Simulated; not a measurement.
Input (FCI/STO-3G):

Input:
```yaml
crystal:
  periodic: [false, false, false]
  atoms:
    - {symbol: B, position_ang: [-0.80953461, 0.63653466, -1.11672204]}
    - {symbol: O, position_ang: [-0.53337405, 1.96334539, -0.84866230]}
    - {symbol: H, position_ang: [0.05058248, 2.10885329, -0.08732984]}
    - {symbol: Se, position_ang: [0.21466719, -0.62660416, 0.32960015]}
    - {symbol: H, position_ang: [0.96539856, 0.30625160, 1.25383317]}
basis:
  gaussian:
    orbitals: STO-3G
total_charge: -1
magnetization: {spin_polarized: false}
correlation: {method: fci, electrons: outside_noble_gas}
```

Output:

```
WARN dft: RAYON_NUM_THREADS=1 ignored (pool sized by the plan → 1); use --threads N
Functional definition: HF
integrals: 0.01 GiB planned
435 factors; integrals over basis functions are off by at most 6.2e-8 eV
mean field: 0.10 GiB planned
mean field evaluation 1: about -67284.8157 eV, gradient 1.5e1 eV
mean field evaluation 2: about -67284.8881 eV, gradient 1.5e1 eV
mean field evaluation 4: about -67286.0848 eV, gradient 9.8e-1 eV
mean field evaluation 8: about -67286.0951 eV, gradient 2.1e-2 eV
mean field -67286.09511644 eV, -2472.7183873758 hartree, gradient 1.0e-6 eV, S^2 0.000000; 0 other end points of the search recorded, 0 dependent functions left out; unrestricted orbitals would lower it
mean field evaluation 16: about -67286.1566 eV, gradient 7.6e-2 eV
16 core orbitals not correlated
reference -67286.09511644 eV, -2472.7183873758 hartree; 9, 9 occupied and 5, 5 virtual orbitals, 435 factors
configuration interaction: 0.66 GiB planned
state -67289.36484667 eV, -2472.8385477456 hartree
Total energy: -67289.36484667 eV, -2472.8385477456 hartree
```
